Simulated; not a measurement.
The numbers below are computed, except where a source is named.
Sn4+, configuration [Kr] 4d10.

Code: a radial shooting solver on a logarithmic mesh with Libxc functionals. Model: scalar-relativistic Kohn-Sham, exchange-only r2SCAN, spin-polarised, spherical densities, finite nucleus; meta-GGA in the generalised Kohn-Sham scheme; Fermi nuclear charge, rms radius 4.6519 fm.

Energy parts (hartree):
total: -6171.98222
kinetic: 6446.50105
electron-nucleus: -14857.67715
Hartree: 2400.93463
exchange: -161.74076

Orbitals (lengths in bohr, moments of r in powers of bohr; r(max) is where P^2 peaks; r(90%) holds 90 % of the orbital's charge):
orbital  occ.  eigenvalue (hartree)  r(90%)   r(max)  <1/r>      <r>
1s          2             -1069.784  0.0522  0.01878  53.08  0.02906
2s          2             -163.3825   0.194   0.1060  12.13   0.1254
2p          6             -146.7092   0.178  0.08496  11.65   0.1096
3s          2             -32.99769   0.498   0.3071  4.317   0.3385
3p          6             -27.50266   0.506   0.3007  4.103   0.3371
3d         10             -19.05921   0.495   0.2516  3.864   0.3146
4s          2              -6.57891    1.19   0.7476  1.683   0.8209
4p          6              -4.90717    1.30   0.7898  1.533   0.8855
4d         10              -2.46098    1.64   0.8840  1.240    1.067

The highest occupied level is 4d at -66.967 eV. The electron density at the nucleus is 1.964e+05 e/bohr^3 (large components only).

Run time: the calculation behind this took 0.17 s of wall time on one thread (processor not recorded).
